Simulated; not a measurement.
Reaction (ligand exchange at a B–C bond): `C#CBF` + `[NH2][GeH2][OH]` → `[NH2][GeH2][O]BF` + `C#C`

Gas-phase electronic energies from the program, PBE0-D4/def2-TZVP geometries. CCSD(T)/CBS is the MP2 limit (def2-TZVPP, def2-QZVPP) plus CCSD(T) − MP2 in def2-TZVPP, frozen cores. This one scheme is used for every species. Functionals use def2-TZVPP. For Ge outer-core shells are correlated without core-valence functions, which leaves a few kJ/mol of doubt a bond. Scalar relativity is left out up to krypton. One conformer a species, not always the lowest.

```
        level  ΔE (kJ/mol)
  LDA (SPW92)       -117.1
    revPBE-D4       -104.9
     BHLYP-D4       -122.4
CCSD/def2-SVP       -136.7
```

**Question.** What does CCSD(T)/CBS give? (Best estimate.)

**Answer.** The program gave: -117.5 kJ/mol. The listed levels differ from it by 0.4, 12.6, -4.9, -19.2 kJ/mol.

Largest T1 diagnostic among the species: 0.015.

From BLYP to BHLYP (50 % exact exchange), in def2-TZVPP and without D4, ΔE moves by −10.3 kJ/mol. At CCSD(T), def2-SVP lies −18.8 kJ/mol from the extrapolated value and def2-TZVPP −3.3 kJ/mol.

CCSD(T)/CBS has its own doubt, a few kJ/mol and more with outer-core shells, so smaller differences from it don't rank the levels.

Wall-clock times of runs on species here (4 to 10 atoms): revPBE-D4/def2-TZVPP single point (4 runs), 0.3 to 1.9 s each; PBE0-D4/def2-TZVP vibrational analysis (4 runs), 6 s to 2.2 min each. They ran on 2 to 4 threads of Arm Neoverse V1 (where recorded). Some hosts were shared, and the program was a development build.
